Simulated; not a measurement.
`[CH3][Zn][CH2][AlH2]` + `BO[Si](O)(O)O` → `O[Si](O)(O)[O][AlH2]` + `B[CH2][Zn][CH3]`  (redistribution)

Isolated molecules relaxed with PBE0-D4/def2-TZVP; ΔE leaves out vibrations. CBS: MP2 limit from def2 TZ/QZ plus the TZ coupled-cluster correction, frozen cores. DFT in def2-TZVPP. B3LYP here is the variant with VWN-RPA as its local correlation; programs differ in this. Scalar relativity is left out up to krypton. One conformer a species, not always the lowest.

```
             level  ΔE (kJ/mol)  difference from CCSD(T)/CBS
            PBE-D4        -56.3                          7.3
         r2SCAN-D4        -62.1                          1.5
           PBE0-D4        -59.6                          4.0
          B3LYP-D4        -61.5                          2.1
           ωB97M-V        -61.1                          2.5
               PBE        -56.3                          7.3
            r2SCAN        -62.1                          1.5
              PBE0        -59.6                          4.0
             B3LYP        -61.4                          2.2
     HF/def2-TZVPP        -64.5                         -0.9
    MP2/def2-TZVPP        -65.7                         -2.1
   CCSD/def2-TZVPP        -64.9                         -1.3
     HF/def2-QZVPP        -65.3                         -1.7
SCS-MP2/def2-QZVPP        -65.5                         -1.9
     MP2/CBS(def2)        -65.4                         -1.8
    CCSD/CBS(def2)        -64.6                         -1.0
       CCSD(T)/CBS        -63.6                            0
```

Largest T1 diagnostic among the species: 0.013.

From PBE to PBE0 (25 % exact exchange), in def2-TZVPP and without D4, ΔE moves by −3.3 kJ/mol.

CCSD(T)/CBS has its own doubt, a few kJ/mol, so smaller differences from it don't rank the levels.

Wall times of runs on species here (11 atoms): PBE-D4/def2-TZVPP single point (4 runs), 2.5 to 4.2 s each on 2 to 4 threads; B3LYP-D4/def2-TZVPP single point (4 runs), 5.5 to 11 s each on 2 to 4 threads; MP2/def2-QZVPP single point (2 runs), 25 to 64 s each on 4 threads; CCSD(T)/def2-TZVPP single point (2 runs), 4.6 to 8.5 min each on 4 threads. They ran on various AMD EPYC, Arm Neoverse and Intel Xeon processors. The hosts were shared with other jobs. The program was a development build.
